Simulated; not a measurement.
Reaction (isomerisation): `B[SiH2][CH]1[NH][AlH]1` → `C[N]1B[SiH2][AlH]1`

Program: an electronic-structure code. Geometries: PBE0-D4/def2-TZVP. ΔE: electronic, gas phase. CCSD(T)/CBS adds triple-zeta CCSD(T) − MP2 to the extrapolated MP2 energy (def2 sets, frozen cores). DFT in def2-TZVPP. B3LYP here is the variant with VWN-RPA as its local correlation; programs differ in this. Each species was taken in one conformer, which may not be the lowest.

```tsv
level	ΔE (kcal/mol)	difference from CCSD(T)/CBS
PBE-D4	-72.8	-1.7
PBE0-D4	-74.3	-3.2
B3LYP-D4	-71.0	0.1
B2PLYP	-71.2	-0.1
MP2/def2-TZVPP	-71.8	-0.7
CCSD/def2-TZVPP	-72.0	-0.9
HF/def2-QZVPP	-70.3	0.8
SCS-MP2/def2-QZVPP	-70.0	1.1
HF/CBS(def2)	-70.3	0.8
MP2/CBS(def2)	-70.5	0.6
CCSD(T)/CBS	-71.1	0
```

Largest T1 diagnostic among the species: 0.015.

In def2-TZVPP, CCSD(T) changes the Hartree–Fock value by −1.7 kcal/mol (the triples alone add −0.4 kcal/mol) and MP2 changes it by −1.0 kcal/mol. From PBE to PBE0 (25 % exact exchange), in def2-TZVPP and without D4, ΔE moves by −1.5 kcal/mol.

CCSD(T)/CBS has its own doubt, a few kJ/mol and more with outer-core shells, so smaller differences from it don't rank the levels.

Wall times of runs on species here (12 atoms): PBE-D4/def2-TZVPP single point (2 runs), 3.2 to 3.4 s each; B3LYP-D4/def2-TZVPP single point (2 runs), 6 to 7 s each; PBE0-D4/def2-TZVP relaxation (2 runs), 65 s to 1.7 min each; PBE0-D4/def2-TZVP vibrational analysis, 3 min. They ran on 4 threads of Arm Neoverse V1. The hosts were shared, and the program was a development build.
